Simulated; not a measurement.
Species: Cu III. Configuration: [Ar] 3d9 (the NIST ground configuration). Calculated with a radial shooting solver on a logarithmic mesh with Libxc functionals: scalar-relativistic Kohn-Sham, PBE, spin-polarised, spherical densities, finite nucleus; open shells are filled with parallel spins first; Fermi nuclear charge, rms radius 3.8823 fm.

Radial electron density D(r) = 4 pi r^2 rho(r):

```
   r/bohr * D(r) (the largest magnitude, 40.1, reaches the edge; | marks zero)
  0.00386 |   *
 0.004387 |    *
 0.005027 |     *
 0.005713 |      *
 0.006545 |        *
 0.007499 |          *
 0.008523 |             *
 0.009764 |                *
   0.0111 |                   *
  0.01271 |                      *
  0.01457 |                           *
  0.01656 |                               *
  0.01897 |                                   *
  0.02156 |                                       *
   0.0247 |                                          *
   0.0283 |                                             *
  0.03216 |                                               *
  0.03685 |                                               *
  0.04188 |                                               *
  0.04798 |                                             *
  0.05497 |                                          *
  0.06247 |                                        *
  0.07157 |                                      *
  0.08135 |                                     *
   0.0932 |                                       *
   0.1068 |                                           *
   0.1214 |                                               *
    0.139 |                                                    *
   0.1593 |                                                      *
    0.181 |                                                     *
   0.2074 |                                                 *
   0.2357 |                                          *
   0.2701 |                                  *
   0.3094 |                           *
   0.3517 |                        *
   0.4029 |                        *
   0.4579 |                          *
   0.5247 |                             *
   0.6011 |                              *
   0.6832 |                             *
   0.7827 |                         *
   0.8896 |                    *
    1.019 |              *
    1.168 |         *
    1.327 |      *
     1.52 |   *
    1.728 | *
     1.98 |*
    2.268 |*
    2.578 *
    2.953 *
    3.357 *
    3.846 *
    4.406 *
    5.008 *
    5.737 *
```

D(r) has 3 maxima, at r = 0.0363, 0.166, 0.601 bohr, and minima at 0.0782, 0.378 bohr, inside which lie 2.10, 10.86 electrons.

The run behind this needed 0.18 s on one thread (processor not recorded).
